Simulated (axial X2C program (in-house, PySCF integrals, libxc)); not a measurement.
# Ω levels of ThI⁺ from open-shell CI on f0 s1 d(πδ)1

Computed with an axial X2C code built on PySCF integrals: two-component X2C with atomic mean-field Coulomb and Gaunt terms, basis Th dyall-v3z, I dyall-v3z (cores contracted in-house). Orbitals come from Hartree–Fock averaged over the configuration Th f0 s1 d(πδ)1; CI then distributes these electrons over the f, s, d(πδ) shells of Th.

R = 2.904 Å (near the minimum of the configuration average).

Active spinors (ω > 0):

| shell | ω | ε (eV) | character |
| --- | --- | --- | --- |
| f | 1/2 | -1.37 | 75% Th f, 18% Th p, 4% Th d |
| f | 3/2 | -0.77 | 92% Th f, 5% Th d |
| f | 3/2 | -0.67 | 82% Th f, 8% Th p, 6% Th d |
| f | 1/2 | -0.57 | 86% Th f, 8% Th p |
| f | 5/2 | -0.54 | 99% Th f |
| f | 5/2 | -0.32 | 97% Th f |
| f | 7/2 | -0.21 | 100% Th f |
| s | 1/2 | -8.07 | 65% Th s, 30% Th d |
| d(πδ) | 3/2 | -4.78 | 96% Th d, 4% Th f |
| d(πδ) | 5/2 | -4.53 | 96% Th d, 4% Th f |
| d(πδ) | 1/2 | -4.42 | 75% Th d, 14% Th f, 6% Th p |
| d(πδ) | 3/2 | -4.14 | 77% Th d, 16% Th f |

Lowest levels of this model:

| Ω | energy (cm⁻¹) | g∥ | configuration |
| --- | --- | --- | --- |
| 1 | 0 | 0.11 | 98% s1 d(πδ)1 |
| 2 | 925 | 4.02 | 97% s1 d(πδ)1 |
| 0 | 925 | 0.00 | 60% s2 + 30% d(πδ)2 |
| 3 | 2337 | 7.96 | 97% s1 d(πδ)1 |
| 0 | 4632 | 0.00 | 94% s1 d(πδ)1 |
| 1 | 4635 | 2.05 | 72% s1 d(πδ)1 + 26% d(πδ)2 |
| 2 | 5050 | 2.19 | 92% d(πδ)2 |
| 0 | 5209 | 0.00 | 79% s1 d(πδ)1 + 12% d(πδ)2 |
| 1 | 5744 | 2.08 | 59% s1 d(πδ)1 + 38% d(πδ)2 |
| 0 | 6431 | 0.00 | 84% d(πδ)2 + 8% s1 d(πδ)1 |
| 2 | 6566 | 5.89 | 87% s1 d(πδ)1 + 11% d(πδ)2 |
| 1 | 7184 | 3.68 | 86% d(πδ)2 + 10% s1 d(πδ)1 |
| 3 | 7419 | 6.08 | 92% d(πδ)2 |
| 4 | 8955 | 9.68 | 93% d(πδ)2 |
| 0 | 9903 | 0.00 | 89% d(πδ)2 |
| 2 | 10147 | 5.72 | 75% d(πδ)2 + 18% s1 d(πδ)1 |
| 0 | 10352 | 0.00 | 90% d(πδ)2 |
| 1 | 10410 | 2.11 | 72% d(πδ)2 + 22% s1 d(πδ)1 |
| 2 | 11522 | 4.21 | 71% s1 d(πδ)1 + 19% d(πδ)2 |
| 4 | 12289 | 8.33 | 93% d(πδ)2 |
| 0 | 14443 | 0.00 | 87% d(πδ)2 + 8% f1 d(πδ)1 |
| 1 | 14957 | 3.85 | 90% d(πδ)2 + 8% f1 d(πδ)1 |
| 3 | 15455 | 6.06 | 90% d(πδ)2 + 6% f1 d(πδ)1 |
| 0 | 15902 | 0.00 | 73% d(πδ)2 + 17% s2 |
| 2 | 16414 | 2.55 | 80% f1 s1 + 16% f1 d(πδ)1 |
| 0 | 16468 | 0.00 | 94% f1 s1 + 5% f1 d(πδ)1 |
| 3 | 16589 | 6.14 | 80% f1 s1 + 19% f1 d(πδ)1 |

g∥ is the magnitude of 2⟨Lz + ge Sz⟩ for the +Ω component.

From Ω and g∥ of the lowest level, whose 2⟨Lz + ge Sz⟩ is positive, find ⟨Sz⟩ and ⟨Lz⟩ (ge = 2.0023).

Ω = ⟨Lz⟩ + ⟨Sz⟩ = 1 and ⟨Lz⟩ + ge⟨Sz⟩ = 0.055, so ⟨Sz⟩ = -0.94 and ⟨Lz⟩ = 1.94.

Occupations of the active spinors in the lowest level by ω, shell by shell in order of energy: -7/2: 0.00; -5/2: 0.00 0.00 0.00; -3/2: 0.00 0.00 0.00 0.00; -1/2: 0.00 0.00 0.98 0.01; 1/2: 0.00 0.00 0.00 0.00; 3/2: 0.00 0.00 0.99 0.00; 5/2: 0.01 0.00 0.00; 7/2: 0.00. The leading determinant has weight 0.98 among 37.

This point took 4.8 s on 1 thread of Arm Neoverse V2, with other jobs on the host.

There is no dynamic correlation: spin–orbit spacings and, for f shells, spacings inside one term are the most reliable numbers, splittings between terms come out too wide, and energies between configurations are not reliable, so the lowest level need not be the ground state of the molecule. At most 6 roots were kept for each Ω > 0 (twice that for Ω = 0) within 2.2 eV of the lowest, so higher up levels can be missing between those listed; levels with Ω > 0 are doubly degenerate and listed once, Ω = 0 levels singly. Some active spinors are only partly of the character that their shell is named for, so the shell names and counts are nominal. States that fill the shells left empty in the average are placed too high.
